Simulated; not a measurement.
The numbers below are computed, except where a source is named.
Md40+, 61 electrons, occupied as [Kr] 4d10 4f14 5s1. Code: a radial shooting solver on a logarithmic mesh with Libxc functionals. Model: Dirac Kohn-Sham, PBE, spin-unpolarised, spherical densities, finite nucleus; Fermi nuclear charge, rms radius 5.89 fm (estimated from 0.836 A^(1/3) + 0.57 fm).

Unscreened Slater integrals over Kohn-Sham orbitals (cm^-1). Large and small components are both included. Empty in this configuration: 5p1/2.

\begin{tabular}{lr}
integral & value \\ \hline
F0(5s1/2,5s1/2) & 386320 \\
F0(5s1/2,4f7/2) & 460960 \\
G3(5s1/2,4f7/2) & 53679 \\
F0(5s1/2,4f5/2) & 462540 \\
G3(5s1/2,4f5/2) & 52410 \\
F0(5s1/2,4d5/2) & 455910 \\
G2(5s1/2,4d5/2) & 58892 \\
F0(5s1/2,5p1/2) & 384150 \\
G1(5s1/2,5p1/2) & 263160 \\
F0(4f7/2,4f7/2) & 687340 \\
F2(4f7/2,4f7/2) & 363010 \\
F4(4f7/2,4f7/2) & 236580 \\
F6(4f7/2,4f7/2) & 172990 \\
F0(4f7/2,4f5/2) & 692820 \\
F2(4f7/2,4f5/2) & 365070 \\
F4(4f7/2,4f5/2) & 237730 \\
G2(4f7/2,4f5/2) & 360390 \\
G4(4f7/2,4f5/2) & 234820 \\
G6(4f7/2,4f5/2) & 171680 \\
F0(4f7/2,4d5/2) & 658560 \\
F2(4f7/2,4d5/2) & 327650 \\
F4(4f7/2,4d5/2) & 212470 \\
G1(4f7/2,4d5/2) & 341620 \\
G3(4f7/2,4d5/2) & 233280 \\
G5(4f7/2,4d5/2) & 170630 \\
F0(4f7/2,5p1/2) & 457520 \\
G4(4f7/2,5p1/2) & 50236 \\
F0(4f5/2,4f5/2) & 698480 \\
F2(4f5/2,4f5/2) & 367370 \\
F4(4f5/2,4f5/2) & 239070 \\
F0(4f5/2,4d5/2) & 663240 \\
F2(4f5/2,4d5/2) & 327690 \\
F4(4f5/2,4d5/2) & 211770 \\
G1(4f5/2,4d5/2) & 337060 \\
G3(4f5/2,4d5/2) & 230330 \\
G5(4f5/2,4d5/2) & 168510 \\
F0(4f5/2,5p1/2) & 459120 \\
G2(4f5/2,5p1/2) & 53138 \\
F0(4d5/2,4d5/2) & 643390 \\
F2(4d5/2,4d5/2) & 327580 \\
F4(4d5/2,4d5/2) & 222040 \\
F0(4d5/2,5p1/2) & 452620 \\
G3(4d5/2,5p1/2) & 54911 \\
F0(5p1/2,5p1/2) & 382110 \\
\end{tabular}

Time and hardware: the run behind this needed 0.12 s (wall time) on one thread (processor not recorded).
